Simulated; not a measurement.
Reactions of `C#C[Si](F)(F)C#C`.

Computed with an electronic-structure code on PBE0-D4/def2-TZVP structures; ΔE is electronic, products minus reactants. CCSD(T)/CBS adds triple-zeta CCSD(T) − MP2 to the extrapolated MP2 energy (def2 sets, frozen cores). This one scheme is used for every species. For Ge outer-core shells are correlated without core-valence functions, which leaves a few kJ/mol of doubt a bond. Scalar relativity is left out up to krypton. One conformer a species, not always the lowest.

Order these by ΔE at CCSD(T)/CBS, lowest first. (An estimate is asked.)
A. `C#C[Si](F)(F)C#C` + `COC(=O)O` → `C#COC(=O)OC` + `C#C[SiH](F)F`
B. `C#C[Si](F)(F)C#C` + `[AlH3]` → `C#C[SiH](F)F` + `C#[C][AlH2]`
C. `C#C[Si](F)(F)C#C` + CH₃SH → `C#CSC` + `C#C[SiH](F)F`
D. `C#C[Si](F)(F)C#C` + `O[CH2][GeH3]` → `C#C[SiH](F)F` + `C#C[CH](O)[GeH3]`
E. `C#C[Si](F)(F)C#C` + `CO[SiH](C)Cl` → `C#C[Si](F)(F)Cl` + `C#C[SiH](C)OC`
F. `C#C[Si](F)(F)C#C` + `N[SiH3]` → `C#CN[SiH3]` + `C#C[SiH](F)F`
G. `C#C[Si](F)(F)C#C` + `C=CSC` → `C#CC(=C)SC` + `C#C[SiH](F)F`

B (-0.28 eV), E (+0.09 eV), G (+0.50 eV), D (+0.59 eV), C (+0.72 eV), F (+0.98 eV), A (+1.75 eV).

Largest T1 diagnostic: 0.014, for `C#COC(=O)OC`.

Wall times of runs on species here: PBE0-D4/def2-TZVP vibrational analysis (16 runs), 6 s to 3.6 min each. They ran on 2 to 4 threads of various AMD EPYC, Arm Neoverse and Intel Xeon processors (where recorded), plus one NVIDIA H100 GPU for one of the runs. Some shared hosts and GPUs; development build.
